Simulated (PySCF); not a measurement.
Computed shifts of a molecule C4H4N2, PBE/pcSseg-1 run with PySCF, GIAO, gas phase, equivalent atoms averaged, in ppm (number of nuclei): ¹³C: 180.9 (1), 164.8 (2), 142.6 (1). ¹⁵N: 391.0 (2). ¹H: 8.29 (2), 7.02 (2). References: ¹³C against TMS (σ = 182.0 ppm); ¹⁵N against NH3 (σ = 267.0 ppm); ¹H against TMS (σ = 31.49 ppm), references at their B3LYP-D3(BJ)/def2-TZVP geometries, non-relativistic. Coordinates come from a B3LYP-D3(BJ)/def2-SVP optimisation. One conformer was computed; it need not be the lowest.

Question: Which structure fits?
A) c1cnccn1
B) N#CCCC#N
C) C=C=C(N)C#N
D) C=C1N=CC=N1

Answer: D, C=C1N=CC=N1
